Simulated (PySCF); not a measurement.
Input for PySCF:
```python
from pyscf import gto, scf, dft

mol = gto.M(
    atom='''
O     1.148750    0.114393   -0.405062
B     0.000000    0.000000   -0.000000
O    -1.148750   -0.114393    0.405062
H     2.047543    0.127247   -0.729182
H    -2.047543   -0.127247    0.729182
''',
    basis='6-31g**',
    charge=1,
    spin=0,
    verbose=4,
)

mf = dft.RKS(mol)
mf.xc = 'b3lyp5'
mf.grids.atom_grid = (99, 590)
mf.grids.prune = None
mf.kernel()
```

### Question
What does this run give for the Mulliken (on the basis functions themselves) charges in atom order, total energy, nuclear repulsion energy, HOMO-LUMO gap?

### Answer

- Mulliken (on the basis functions themselves) charges in atom order: O1 -0.26, B2 0.65, O3 -0.26, H4 0.44, H5 0.44
- total energy: -176.1934 Eh
- nuclear repulsion energy: 62.3469 Eh
- HOMO-LUMO gap: 11.55 eV
